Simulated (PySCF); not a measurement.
CAuClO, charge -2, singlet, geometry from GFN2-xTB of the parent state (such geometries of metal compounds can be far from the true shape) (the multiplicity is a formal guess) (core potentials on Au) (in this run its highest filled SCF level lies above zero, so its values depend strongly on the basis, on diffuse functions most of all); DF-HF/def2-TZVP in PySCF.

Here is a job for PySCF.
```python
from pyscf import gto, scf

mol = gto.Mole()
mol.atom = '''
    Au    0.001880   -0.017100    0.017468
    Cl   -0.206774    1.681418   -1.518866
    O     0.289952   -2.337265    2.088442
    C     0.174507   -1.422516    1.288871
'''
mol.basis = 'def2-tzvp'
mol.ecp = {'Au': 'def2-tzvp'}
mol.charge = -2
mol.spin = 0
mol.verbose = 5
mol.build()

mf = scf.RHF(mol)
mf = mf.density_fit(auxbasis='def2-universal-jkfit')
mf.kernel()
```

Output, abridged:

```
PySCF version 2.14.0

[INPUT] verbose = 5
[INPUT] max_memory = 4000
[INPUT] num. atoms = 4
[INPUT] num. electrons = 52
[INPUT] charge = -2
[INPUT] spin (= nelec alpha-beta = 2S) = 0
[INPUT] symmetry False subgroup None
[INPUT] Mole.unit = angstrom
[INPUT] Symbol           X                Y                Z      unit          X                Y                Z       unit  Magmom
[...]
[INPUT] ---------------- BASIS SET ----------------
[INPUT] l, kappa, [nprim/nctr], expnt,             c_1 c_2 ...
[INPUT] O
[...]
                                4052.3871392      0.0016838662199
                                922.3272271       0.0087395616265
                                261.24070989      0.035239968808
                                85.354641351      0.11153519115
                                31.035035245      0.25588953961
[...]
                                4.9987076005      0.2462784943
[...]
                                14.627049379      0.041912575824
                                4.4501223456      0.16153841088
                                1.5275799647      0.35706951311
[...]
[INPUT] Cl
[...]
                                10426.15688       0.0041990463961
                                2373.2334061      0.021592141679
                                671.56420071      0.084598850094
                                218.4199979       0.24757249724
                                77.572249714      0.47016930228
                                28.888815277      0.37436370716
[...]
                                39.339582961      0.10786112456
                                7.6740679989      -0.27408821574
[...]
                                1.8385832573      0.68636955368
[...]
                                157.6424169       0.018879300374
                                50.262520978      0.087206341273
                                18.536078105      0.2528561297
                                7.2940532777      0.4350715482
[...]
                                1.011                1
[...]
[INPUT] Au
[...]
                                27                -0.33267893394
                                14.746824331      0.38302817958
[...]
                                14                -0.23609813183
                                6.4227368205      0.31458896948
                                1.6595601681      -0.57279670446
[...]
                                7.2698886937      -0.093690906606
                                1.7746496789      0.31746282317
                                0.79960541055     0.46795192483
[...]
[INPUT] C
[...]
                                2035.233368       0.0017232738252
                                463.22562359      0.0089255715314
                                131.20019598      0.035727984502
                                42.853015891      0.11076259931
                                15.584185766      0.24295627626
[...]
                                2.5764896527      0.23744968655
[...]
                                7.9582622826      0.035864109092
                                2.3780826883      0.14215873329
                                0.81433208183     0.34270471845
[...]
nuclear repulsion = 178.703498713992
number of shells = 49
number of NR pGTOs = 221
number of NR cGTOs = 139
basis = def2-tzvp
ecp = {'Au': 'def2-tzvp'}

******** <class 'pyscf.df.df_jk.DFRHF'> ********
method = DFRHF
initial guess = minao
damping factor = 0
level_shift factor = 0
DIIS = <class 'pyscf.scf.diis.CDIIS'>
diis_start_cycle = 1
diis_space = 8
diis_damp = 0
SCF conv_tol = 1e-09
SCF conv_tol_grad = None
SCF max_cycles = 50
direct_scf = False
Set gradient conv threshold to 3.16228e-05
Initial guess from minao.
Density of valence part of ANO basis will be used as initial guess for Au
******** <class 'pyscf.df.df.DF'> ********
auxbasis = def2-universal-jkfit
num shells = 139, num cGTOs = 527
size of aux basis 527
int3c2e [1/1], AO [0:49], nrow = 9730
[...]
  1.49618361e+00  1.66138813e+00  1.82373301e+00  1.95889433e+00
  1.95897737e+00  2.00313154e+00  2.00313159e+00  2.02643336e+00
  2.06544117e+00  2.06544122e+00  2.08078915e+00  2.08080037e+00
  2.13646277e+00  2.13646277e+00  2.16766847e+00  2.17056128e+00
  2.17056194e+00  2.26202820e+00  2.26216064e+00  2.37328449e+00
  2.45034212e+00  2.45034212e+00  2.55257217e+00  2.55257858e+00
  2.57892027e+00  2.70264472e+00  2.70617576e+00  2.71200179e+00
  2.75668973e+00  2.75668973e+00  2.75796611e+00  2.75796611e+00
  2.83963501e+00  2.90028966e+00  2.90028970e+00  2.93198535e+00
  2.93198549e+00  3.12611943e+00  3.18487290e+00  3.18487290e+00
  3.33256915e+00  3.38424237e+00  3.38426723e+00  3.43623588e+00
  3.43772367e+00  3.52802035e+00  3.52802058e+00  3.60605083e+00
  3.60617798e+00  3.64051550e+00  3.77237251e+00  3.93077721e+00
  4.25560255e+00  4.25579504e+00  4.67447326e+00  5.05222165e+00
  5.81573847e+00  5.81573847e+00  6.11088714e+00  6.11088716e+00
  6.81216166e+00  6.81238052e+00  7.03323469e+00  7.03323469e+00
  7.04300314e+00  7.49953837e+00  7.49956408e+00  7.74575343e+00
  1.18366539e+01  1.18366549e+01  1.20301399e+01  2.38865751e+01
  2.50826089e+01  2.50830387e+01  2.58717436e+01  3.17042793e+01
  4.50335725e+01  4.55933253e+01  2.05791246e+02]
E1 = -1400.0053446452453  E2 = 514.5212026766173  Ecoul = 567.5710302774819  Exc = -53.049827600864546
cycle= 37 E= -706.780643254636  delta_E= -2.62e-10  |g|= 6e-06  |ddm|= 0.00106
[...]
  mo_energy =
[-1.04471096e+02 -2.03716373e+01 -1.11199449e+01 -1.01998272e+01
 -7.66643331e+00 -7.66558935e+00 -7.66558934e+00 -4.42980907e+00
 -2.47652009e+00 -2.45854017e+00 -2.45853963e+00 -1.17186911e+00
 -7.24872073e-01 -5.36581118e-01 -4.06758728e-01 -3.27933595e-01
 -3.27931362e-01 -2.03229049e-01 -2.03228648e-01 -1.87689470e-01
 -1.77142209e-01 -1.77142209e-01 -1.01610909e-01 -1.01610690e-01
 -9.83463448e-02  2.48002159e-01  3.36407331e-01  3.36411934e-01
  3.98159086e-01  4.32576592e-01  4.32585839e-01  5.19037957e-01
  6.02125248e-01  6.56860666e-01  6.56868420e-01  7.12402424e-01
  7.12402425e-01  7.16906318e-01  7.37087552e-01  7.91571108e-01
  7.91576863e-01  8.20726724e-01  8.54562621e-01  8.54585657e-01
  9.41490186e-01  9.41999877e-01  9.44077465e-01  9.86948222e-01
  9.86948225e-01  1.05622734e+00  1.08691279e+00  1.08695086e+00
  1.12677500e+00  1.12677521e+00  1.15930802e+00  1.17691589e+00
  1.17691949e+00  1.28441514e+00  1.43089715e+00  1.49602205e+00
  1.49618482e+00  1.66138915e+00  1.82373401e+00  1.95889555e+00
  1.95897859e+00  2.00313299e+00  2.00313304e+00  2.02643439e+00
  2.06544237e+00  2.06544242e+00  2.08079037e+00  2.08080158e+00
  2.13646411e+00  2.13646411e+00  2.16766968e+00  2.17056273e+00
  2.17056338e+00  2.26202965e+00  2.26216206e+00  2.37328583e+00
  2.45034252e+00  2.45034252e+00  2.55257267e+00  2.55257908e+00
  2.57892082e+00  2.70264631e+00  2.70617723e+00  2.71200334e+00
  2.75669015e+00  2.75669015e+00  2.75796648e+00  2.75796648e+00
  2.83963555e+00  2.90029008e+00  2.90029012e+00  2.93198588e+00
  2.93198603e+00  3.12612058e+00  3.18487402e+00  3.18487402e+00
  3.33257058e+00  3.38424375e+00  3.38426861e+00  3.43623822e+00
  3.43772596e+00  3.52802165e+00  3.52802188e+00  3.60605234e+00
  3.60617944e+00  3.64051764e+00  3.77237337e+00  3.93077896e+00
  4.25560415e+00  4.25579660e+00  4.67447479e+00  5.05222398e+00
  5.81574067e+00  5.81574067e+00  6.11088939e+00  6.11088940e+00
  6.81216412e+00  6.81238299e+00  7.03323765e+00  7.03323765e+00
  7.04300557e+00  7.49954109e+00  7.49956683e+00  7.74575625e+00
  1.18366543e+01  1.18366553e+01  1.20301403e+01  2.38865769e+01
  2.50826108e+01  2.50830407e+01  2.58717441e+01  3.17042814e+01
  4.50335754e+01  4.55933300e+01  2.05791249e+02]
E1 = -1400.0053360056281  E2 = 514.5211940369508  Ecoul = 567.5710189038326  Exc = -53.04982486688186
Extra cycle  E= -706.780643254686  delta_E= -4.95e-11  |g|= 4.43e-06  |ddm|= 0.000142
converged SCF energy = -706.780643254686
```
